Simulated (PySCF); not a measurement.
This PySCF input asks for the NMR shieldings of SMILES F[SiH2][GeH]([GeH3])[SiH2]F, F2Ge2H8Si2; the geometry comes from GFN2-xTB.

```python
import basis_set_exchange as bse
import numpy as np
from pyscf import gto, dft
from pyscf.prop import nmr

atoms = """
F     2.099230   -0.830071    1.844677
Si    2.250656   -0.531693    0.265835
Ge    0.053450   -0.157227   -0.471006
Ge   -0.578838    2.156741   -0.351193
Si   -1.685855   -1.526440    0.315758
F    -1.232878   -3.031972   -0.039235
H     2.896623   -1.726543   -0.260918
H     3.130872    0.631273    0.217752
H     0.107783   -0.371268   -1.983894
H     0.495241    3.127940   -0.759980
H    -1.750156    2.536203   -1.214808
H    -0.983466    2.630400    1.017468
H    -1.837411   -1.530504    1.765308
H    -2.965931   -1.377311   -0.367930
"""
names = dict.fromkeys(["F", "Si", "Ge", "H"], "pcSseg-1")
basis = {el: gto.basis.parse(bse.get_basis(n, elements=[el], fmt="nwchem")) for el, n in names.items()}
mol = gto.M(atom=atoms, basis=basis, charge=0, verbose=0)
mf = dft.RKS(mol, xc="PBE0")
mf.grids.level = 2
mf.grids.alignment = dft.numint.BLKSIZE   # the property module wants whole blocks of grid points
mf.conv_tol = 1e-9
mf.kernel()

calc = nmr.RKS(mf)   # GIAO
C = mf.mo_coeff
Co = C[:, mf.mo_occ > 0]
resp = mf.gen_response(singlet=True, hermi=2)
def vind(x):   # induced exchange potential for any number of trial vectors
    d = np.einsum("pi,xij,qj->xpq", C, 2 * x.reshape(-1, C.shape[1], Co.shape[1]), Co, optimize=True)
    return np.einsum("xpq,pi,qj->xij", resp(d - d.transpose(0, 2, 1)), C, Co, optimize=True).ravel()
mo1, _ = nmr.rhf.solve_mo1(calc, with_cphf=vind)
sigma = calc.kernel(mo1)
for i, s in enumerate(sigma):   # ppm
    print("%2d %-2s %9.2f" % (i, mol.atom_pure_symbol(i), np.trace(s) / 3))
```

Q: What does it print?

A: 
```
 0 F     416.18
 1 Si    328.40
 2 Ge   1773.00
 3 Ge   1685.36
 4 Si    331.64
 5 F     413.26
 6 H      25.64
 7 H      25.76
 8 H      28.57
 9 H      28.35
10 H      28.40
11 H      28.50
12 H      25.74
13 H      25.76
```

These numbers come from an equivalent density-fitted implementation of the same equations, which agrees with the script to about 0.01 ppm for H and up to a few tenths of a ppm for heavy atoms, so last digits may differ.

Relativistic effects, spin–orbit coupling among them, are left out; they matter for Ge and for the light atoms bonded to it.

Size and cost of the density-fitted run: 204 basis functions, 68 s wall time on 1 thread of an Arm Neoverse N1, shared host; peak memory 0.86 GiB.
